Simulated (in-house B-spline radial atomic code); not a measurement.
Checks on a self-consistent run for Bh⁵⁺, [Ar] 3d10 4s1 4p6 4d10 4f14 5s2 5p6 5d10 5f14 6s2 6p6 6d3. Computed with a B-spline radial code for spherical atoms: Dirac-Hartree-Fock, average of configuration, Fermi nucleus of rms radius 5.97332 fm.

```csv
orbital,q,ε (Eh),<1/r>,<r²>,small-component weight
1s1/2,2,-6260.91551,166.114,0.000165148,0.18328
2s1/2,2,-1255.65390,43.7499,0.00236509,0.044682
2p1/2,2,-1217.93751,43.989,0.00155883,0.045108
2p3/2,4,-909.23598,27.2086,0.00270642,0.035233
3s1/2,2,-338.27465,15.5074,0.015508,0.015624
3p1/2,2,-320.74483,15.4848,0.0136517,0.015674
3p3/2,4,-246.27685,11.0367,0.0195843,0.012781
3d3/2,4,-219.31942,10.9151,0.0144521,0.012633
3d5/2,6,-205.95001,10.1857,0.0159797,0.011989
4s1/2,1,-98.35190,6.62026,0.0701341,0.0059843
4p1/2,2,-89.52514,6.54086,0.0681032,0.0059235
4p3/2,4,-68.39954,5.04994,0.0918972,0.0048568
4d3/2,4,-55.49828,4.88197,0.0878562,0.0046306
4d5/2,6,-51.88962,4.62238,0.0948163,0.0043885
4f5/2,6,-34.80430,4.39643,0.0822033,0.0040248
4f7/2,8,-33.76990,4.30006,0.0852513,0.003925
5s1/2,2,-26.68214,3.04539,0.276644,0.0021957
5p1/2,2,-23.00214,2.92168,0.290212,0.0020632
5p3/2,4,-17.15624,2.35879,0.38754,0.0016527
5d3/2,4,-11.65946,2.14872,0.448287,0.0014174
5d5/2,6,-10.78067,2.04269,0.485125,0.0013236
5f5/2,6,-4.28348,1.65493,0.716856,0.00091221
5f7/2,8,-4.11315,1.61256,0.751732,0.00087447
6s1/2,2,-6.41255,1.3223,1.22093,0.00060587
6p1/2,2,-5.06281,1.22197,1.40041,0.00052964
6p3/2,4,-3.85682,0.980688,1.97116,0.00037464
6d3/2,1.2,-2.33579,0.770466,3.1029,0.00023678
6d5/2,1.8,-2.24688,0.730795,3.38239,0.00021422
```

Electron-electron repulsion V_ee = 14202.7598 hartree.

What total energy follows from the eigenvalues?

The eigenvalues count the repulsion twice, so E = Σqε - V_ee = -27468.545 - 14202.760 = -41671.305 hartree; the run printed -41671.305.

Does the Dirac virial theorem hold?

For a point nucleus E = -2c²Σq·w, with w the small-component weight. Here Σq·w = 1.1066 and c = 137.0360, so the ratio E/(-2c²Σq·w) is 1.002677; the finite nucleus accounts for the departure from 1.

What diamagnetic shielding (Lamb formula) and susceptibility (Langevin formula) do the radii give?

σ = (α²/3)Σq<1/r> = 1051.69/(3·137.036²) = 18668 ppm, and χ = -0.79199×10⁻⁶·Σq<r²> = -34.55×10⁻⁶ cm³/mol with Σq<r²> = 43.621 bohr². Both are non-relativistic formulas without the paramagnetism of open shells; for so heavy an element the full relativistic shielding is larger by tens of per cent and can be twice as large.

Time and hardware: the calculation behind this took 1.3 s on one thread (processor not recorded).
